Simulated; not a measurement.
Reactions of CH5F3Si2 (`C[SiH2][Si](F)(F)F`).

Gas-phase electronic energies from the program, PBE0-D4/def2-TZVP geometries. CCSD(T)/CBS is the MP2 limit (def2-TZVPP, def2-QZVPP) plus CCSD(T) − MP2 in def2-TZVPP, frozen cores. This one scheme is used for every species. Scalar relativity is left out up to krypton. Each species was taken in one conformer, which may not be the lowest.

(1) Order these by ΔE at CCSD(T)/CBS, lowest first. (An estimate is asked.)
A. `C[SiH2][Si](F)(F)F` + H–F → `F[Si](F)(F)F` + `C[SiH3]`
B. `C[SiH2][Si](F)(F)F` + `C=CS` → `C=CS[Si](F)(F)F` + `C[SiH3]`
C. `C[SiH2][Si](F)(F)F` + `NB(Cl)Cl` → `CNB(Cl)Cl` + `F[Si](F)(F)[SiH3]`
D. `C[SiH2][Si](F)(F)F` + `[NH2][ZnH]` → `C[SiH2][Zn][NH2]` + `F[SiH](F)F`
E. `C[SiH2][Si](F)(F)F` + `N[SiH](O)O` → `C[SiH2]N[SiH](O)O` + `F[SiH](F)F`
F. `C[SiH2][Si](F)(F)F` + `NB(O)F` → `C[SiH2]OB(N)F` + `F[SiH](F)F`

Largest T1 diagnostic: 0.016, for `[NH2][ZnH]`.

Answers

(1) A (-36.4 kcal/mol), F (-27.7 kcal/mol), E (-16.5 kcal/mol), B (-14.5 kcal/mol), D (-7.7 kcal/mol), C (+17.1 kcal/mol).

Wall times of runs on species here: PBE0-D4/def2-TZVP vibrational analysis (13 runs), 1.2 s to 4.9 min each. They ran on 2 to 4 threads of various AMD EPYC, Arm Neoverse and Intel Xeon processors (where recorded). Some shared hosts; development build.
